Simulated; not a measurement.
Program: an electronic-structure code.

input.yaml

```yaml
crystal:
  periodic: [false, false, false]
  atoms:
    - { symbol: W, position_ang: [-0.269618, 0.195135, 0.053273] }
    - { symbol: O, position_ang: [0.221807, -0.382315, 1.780102] }
    - { symbol: H, position_ang: [0.856602, -0.176162, 2.509954] }
    - { symbol: H, position_ang: [0.489374, 1.416676, -0.835311] }
    - { symbol: H, position_ang: [-0.674659, 1.783604, 0.525172] }
    - { symbol: H, position_ang: [-1.859395, 0.843958, 0.125414] }
    - { symbol: H, position_ang: [-1.470094, -0.763518, -0.615625] }
    - { symbol: O, position_ang: [0.838024, -0.786221, -1.235075] }
    - { symbol: H, position_ang: [1.67204, -0.391713, -1.605502] }
basis:
  gaussian: { orbitals: def2-SVP }
hamiltonian:
  xc: b3lyp
md:
  timestep: 3.0
  n_steps: 25
  ensemble: nve
  temperature: 300.0
  initial_velocities: maxwell_boltzmann
  seed: 976868
  dt: 0.5
```

Run as:

```bash
$ dft run input.yaml --threads 1 --pin off --max-ram 2048MiB --backend cpu --events-out ev --progress --plain --runs-dir out
```

Q: What happens when this is run?

A: The input was rejected before any iteration.

```
Error: YAML parse error: error: line 24 column 3: unknown field `dt`, expected one of timestep, n_steps, ensemble, temperature, temperature_schedule, friction, pressure, stress_2d, fix_cell, beads, quantum_up_to, nose_hoover, initial_velocities, initial_site_velocities, seed, constraints, density_extrapolation, masses
  --> <input>:24:3
   |
22 |   initial_velocities: maxwell_boltzmann
23 |   seed: 976868
24 |   dt: 0.5
   |   ^ unknown field `dt`, expected one of timestep, n_steps, ensemble, temperature, temperature_schedule, friction, pressure, stress_2d, fix_cell, beads, quantum_up_to, nose_hoover, initial_velocities, initial_site_velocities, seed, constraints, density_extrapolation, masses
```

The B3LYP/def2-SVP dynamics run behind this (9 atoms in its input) lasted 0.03 s of wall time on one thread of Arm Neoverse V2. The host was shared with other jobs. The program was a development build.
